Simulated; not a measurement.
The gradient vanishes at this geometry of GeHF (point group C∞v).

```xyz
3

Ge     0.0000     0.0000     0.0217
H      0.0000     0.0000     1.8470
F      0.0000     0.0000    -1.8687
```
Charge 0, spin multiplicity 1.

Q: Is this stationary point a minimum or a saddle point for CAM-B3LYP/def2-TZVP, restricted? Give the evidence from the Hessian.

A: Saddle of order 2, 1216i, 1216i cm⁻¹. Modes (cm⁻¹): 1216i, 1216i, 453, 1322. The lowest imaginary mode moves mainly the H atom. Stepping along it and relaxing lowers the energy by 296.2 kJ/mol: the stretched Ge–H bond shortens, and the centre is bent, 94°, SMILES [F][GeH] (that point against this one: Ge–H 1.60 against 1.83 Å; F–Ge 1.76 against 1.89 Å; sorted bond angles differing by up to 86°), and the point group is then Cs (minimum).
